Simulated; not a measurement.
## Molecular dynamics of CO2Zn

Input file:

```yaml
crystal:
  periodic: [false, false, false]
  atoms:
    - { symbol: O, position_ang: [1.000071, 0.025977, 1.033181] }
    - { symbol: C, position_ang: [0.458826, -0.648471, 0.238033] }
    - { symbol: O, position_ang: [-0.070342, -1.339738, -0.550739] }
    - { symbol: Zn, position_ang: [-1.332954, 1.901931, -0.740775] }
basis:
  gaussian: { orbitals: def2-SVP }
hamiltonian:
  xc: pbe
  dispersion: d4
md:
  timestep: 12.0
  n_steps: 120
  ensemble: nvt_nose_hoover
  temperature: 200.0
  initial_velocities: maxwell_boltzmann
  seed: 348549
  nose_hoover: { tau: 100.0, chain_length: 3 }
scf:
  lower_state_search: "off"
```

Launched with:

```bash
$ dft run input.yaml --threads 1 --pin off --max-ram 2048MiB --backend cpu --events-out ev --progress --plain --runs-dir out
```

It starts from a relaxed structure.

Output, in part (step lines, the closing report, with atoms numbered from 0):

```
md step     0: t =     0.00 fs  T =   200.0 K  F+E_penalty+E_count = -53527.91247930 eV  E_kin = 0.051704 eV  conserved = -53527.86077530 eV  (14 SCF iters)
[... lines left out ...]
Total energy: -53508.22979565 eV, -1966.3911758095 hartree
Atom 0 at     0.019914     0.742226     0.265003 Å, force     0.000041     0.000063     0.000018 eV/Å
Atom 1 at  -874.628230  -579.690750  -957.679093 Å, force    -0.000003    -0.000001     0.000004 eV/Å
Atom 2 at   656.938026   433.438661   718.664655 Å, force    -0.000005    -0.000002     0.000005 eV/Å
Atom 3 at    -1.105433     1.709180    -0.570913 Å, force    -0.000032    -0.000060    -0.000027 eV/Å
Dipole moment:  -174.155099  -113.822811  -190.278724 e Å
```

The steps, from the saved trajectory:

| time (fs) | T (K) | potential energy less start (eV) | conserved less start (meV/atom) |
| --- | --- | --- | --- |
| 0.0 | 200 | 0.000 | 0.00 |
| 48.0 | 0 | 22.849 | 7635100599.48 |
| 96.0 | 0 | 22.728 | 7635100600.37 |
| 144.0 | 0 | 22.527 | 7635100602.28 |
| 192.0 | 1 | 22.140 | 7635100607.21 |
| 240.0 | 4 | 21.185 | 7635100624.38 |
| 288.0 | 0 | 19.685 | 7635100584.41 |
| 336.0 | 0 | 19.683 | 7635100583.99 |
| 384.0 | 0 | 19.683 | 7635100583.99 |
| 432.0 | 0 | 19.683 | 7635100583.99 |
| 480.0 | 0 | 19.683 | 7635100583.99 |
| 528.0 | 0 | 19.683 | 7635100583.99 |
| 576.0 | 0 | 19.683 | 7635100583.99 |
| 624.0 | 0 | 19.683 | 7635100583.99 |
| 672.0 | 0 | 19.683 | 7635100583.99 |
| 720.0 | 0 | 19.683 | 7635100583.99 |
| 768.0 | 0 | 19.683 | 7635100583.99 |
| 816.0 | 0 | 19.683 | 7635100583.99 |
| 864.0 | 0 | 19.683 | 7635100583.99 |
| 912.0 | 0 | 19.683 | 7635100583.99 |
| 960.0 | 0 | 19.683 | 7635100583.98 |
| 1008.0 | 0 | 19.683 | 7635100584.00 |
| 1056.0 | 0 | 19.683 | 7635100583.99 |
| 1104.0 | 0 | 19.683 | 7635100583.98 |
| 1152.0 | 0 | 19.683 | 7635100583.97 |
| 1200.0 | 0 | 19.683 | 7635100583.98 |
| 1248.0 | 0 | 19.683 | 7635100583.99 |
| 1296.0 | 0 | 19.683 | 7635100583.99 |
| 1344.0 | 0 | 19.683 | 7635100583.99 |
| 1392.0 | 0 | 19.683 | 7635100584.05 |
| 1440.0 | 0 | 19.683 | 7635100584.03 |

All steps were run. The conserved energy changed by up to 7.6e+09 meV per atom, so the integration failed: the time step of 12 fs is too long for the fastest motions that this run met, and the later frames carry no physical meaning.

Parted: O1–C2 1.17 → 1421.12 Å, C2–O3 1.17 → 2486.41 Å. Joined: O1–Zn4 3.48 → 1.70 Å. It ends as C + O + OZn. Pairs count as bonded within 1.25 times the sum of covalent radii (0.12 Å more for H–H).

Last frame:

```xyz
4
Properties=species:S:1:pos:R:3
O 0.020 0.742 0.265
C -874.628 -579.691 -957.679
O 656.938 433.439 718.665
Zn -1.105 1.709 -0.571
```

The run took 3.5 min on 1 CPU thread of a shared host.
